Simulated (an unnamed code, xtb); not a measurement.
## Two isomers of C6H5BS

Structure a: `C#CC1=CB(S)C=C1`, a singlet. Structure b: `C#CB1C=CC=C1S`, a singlet. Both are isolated molecules in the gas phase, relaxed with PBE0-D3(BJ)/def2-SVP; the shapes shown needn't be the lowest conformers.

a (Å):

```xyz
13

C     0.3170    2.2326   -2.5642
C     0.0110    1.3626   -1.7729
C    -0.3218    0.3619   -0.8235
C    -1.2060   -0.6572   -0.9780
C    -0.1302   -0.6914    1.2897
C     0.3200    0.3325    0.5441
B    -1.1713   -1.4458    0.3801
S    -2.1480   -2.8902    0.7287
H     0.5795    2.9969   -3.2723
H    -1.7777   -0.8173   -1.8922
H    -1.7104   -3.1108    1.9882
H     0.2057   -0.8923    2.3084
H     1.0588    1.0851    0.8350
```

b (Å):

```yaml
atoms:
  - { symbol: C, position_ang: [-2.4732, -1.5322, -1.9783] }
  - { symbol: C, position_ang: [-1.7985, -0.8156, -1.2567] }
  - { symbol: C, position_ang: [-1.2579, 1.0920, 0.7076] }
  - { symbol: C, position_ang: [-0.0593, 1.5507, 1.1469] }
  - { symbol: C, position_ang: [1.1147, 0.9334, 0.4699] }
  - { symbol: C, position_ang: [0.7017, 0.0344, -0.4510] }
  - { symbol: B, position_ang: [-0.9107, 0.0495, -0.3857] }
  - { symbol: S, position_ang: [1.6822, -0.9408, -1.4937] }
  - { symbol: H, position_ang: [-3.0850, -2.1558, -2.6063] }
  - { symbol: H, position_ang: [-2.2198, 1.4318, 1.0901] }
  - { symbol: H, position_ang: [0.0765, 2.3072, 1.9284] }
  - { symbol: H, position_ang: [2.1459, 1.1991, 0.7143] }
  - { symbol: H, position_ang: [0.6542, -1.5655, -2.1109] }
```

Q: Estimate which is lower in electronic energy at CCSD(T)/def2-SVP + ΔMP2/def2-TZVPP, and by roughly how much.

A: The CCSD(T)/def2-SVP + ΔMP2/def2-TZVPP calculation puts structure a lower, by 0.760 eV.

How the difference moves with the method:

```json
{"level": "GFN2-xTB", "geometry": "GFN2-xTB", "E(b) − E(a) (eV)": "+0.873", "departure from the last row (eV)": "+0.112", "job, with rough time for the two": "optimisation"}
{"level": "HF/STO-3G", "geometry": "GFN2-xTB", "E(b) − E(a) (eV)": "+0.725", "departure from the last row (eV)": "−0.035", "job, with rough time for the two": "single point, 2.1 s"}
{"level": "r2SCAN-D4/def2-SVP", "geometry": "GFN2-xTB", "E(b) − E(a) (eV)": "+0.830", "departure from the last row (eV)": "+0.069", "job, with rough time for the two": "single point, 15 s"}
{"level": "PBE0-D3(BJ)/def2-SVP", "geometry": "PBE0-D3(BJ)/def2-SVP", "E(b) − E(a) (eV)": "+0.853", "departure from the last row (eV)": "+0.092", "job, with rough time for the two": "optimisation, 2.2 min"}
{"level": "HF/def2-SVP", "geometry": "PBE0-D3(BJ)/def2-SVP", "E(b) − E(a) (eV)": "+0.844", "departure from the last row (eV)": "+0.084", "job, with rough time for the two": "part of the CCSD(T) run"}
{"level": "MP2/def2-SVP", "geometry": "PBE0-D3(BJ)/def2-SVP", "E(b) − E(a) (eV)": "+0.929", "departure from the last row (eV)": "+0.169", "job, with rough time for the two": "part of the CCSD(T) run"}
{"level": "CCSD(T)/def2-SVP", "geometry": "PBE0-D3(BJ)/def2-SVP", "E(b) − E(a) (eV)": "+0.917", "departure from the last row (eV)": "+0.157", "job, with rough time for the two": "single point"}
{"level": "CCSD(T)/def2-SVP + ΔMP2/def2-TZVPP", "geometry": "PBE0-D3(BJ)/def2-SVP", "E(b) − E(a) (eV)": "+0.760", "departure from the last row (eV)": "", "job, with rough time for the two": "single point, 4.9 min"}
```

As drawn, b has 1 C–B, 1 C–S in place of 1 C–C, 1 B–S.

None of the levels shown reverses the order. The largest departure from CCSD(T)/def2-SVP + ΔMP2/def2-TZVPP is that of MP2/def2-SVP, 0.169 eV. The last row adds to CCSD(T) the change of the MP2 difference between the two basis sets, here −0.157 eV, a large step that makes the value less sure.

With thermal terms from frequencies at re-optimised GFN2-xTB minima (ideal gas, soft modes damped towards free rotors, one conformer each, 298.15 K, 1 atm): on the last row, ΔE + ΔZPE = +0.735, ΔH = +0.743, ΔG = +0.723 eV.

The correlated steps freeze 12 core orbitals. Programs: unnamed code, xtb 6.7.1; the last row on 2 threads of AMD EPYC (Zen 3) on a shared host.
